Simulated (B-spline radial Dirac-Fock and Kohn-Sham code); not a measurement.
## Core and valence levels of Am⁶⁷⁺

System: the Am⁶⁷⁺ ion, configuration [Ar] 3d10; nuclear rms radius 5.9048 fm (A = 243).

Level of theory: multi-electron Dirac-Fock with separately optimised hole states, Breit and Lamb-shift corrections added in first order; a radial B-spline solver. Correlation energy is missing from these numbers. Energies are counted from the vacuum level.

All terms are in eV, carry their sign (relaxation lowers the binding energy) and add up to the binding energy; ⟨r⟩ is the mean radius of the orbital in the initial state.

```tsv
subshell	−ε (Koopmans)	relaxation	Gaunt	retardation	self-energy	vacuum polarisation	binding energy	⟨r⟩ (bohr)
K (1s)	130386.6	-59.32	-588.88	56.06	-390.06	102.05	129506.5	0.013
L1 (2s)	28357.8	-20.81	-74.61	5.87	-65.82	16.66	28219.1	0.054
L2 (2p1/2)	27528.8	-25.88	-124.82	11.52	-7.21	2.27	27384.7	0.043
L3 (2p3/2)	23000.8	-20.26	-78.27	18.88	-6.48	-0.41	22914.3	0.054
M1 (3s)	10304.8	-3.21	-17.42	1.55	-16.32	4.12	10273.5	0.137
M2 (3p1/2)	9940.7	-4.05	-27.94	2.30	-2.42	0.66	9909.3	0.129
M3 (3p3/2)	8826.1	-2.87	-17.44	4.36	-2.05	-0.10	8808.0	0.146
M4 (3d3/2)	8281.9	-4.35	-13.53	1.48	0.66	-0.12	8266.0	0.125
M5 (3d5/2)	8057.4	-3.80	-10.00	1.61	0.11	-0.11	8045.2	0.130
```

For the deepest level, K (1s), the Breit terms make up -0.411 % of the binding energy, QED -0.222 % and orbital relaxation -0.046 %.

Spin-orbit splittings: 2p 4470.4 eV, 3p 1101.2 eV, 3d 220.8 eV.

Going to the tabulated ground configuration of the next ion removes an electron from M5 (3d5/2), computed at 8045.2 eV. NIST lists 8040 ± 40 eV as the ionisation energy of this species (theoretical), -5.24 eV from the computed value, within the stated uncertainty.
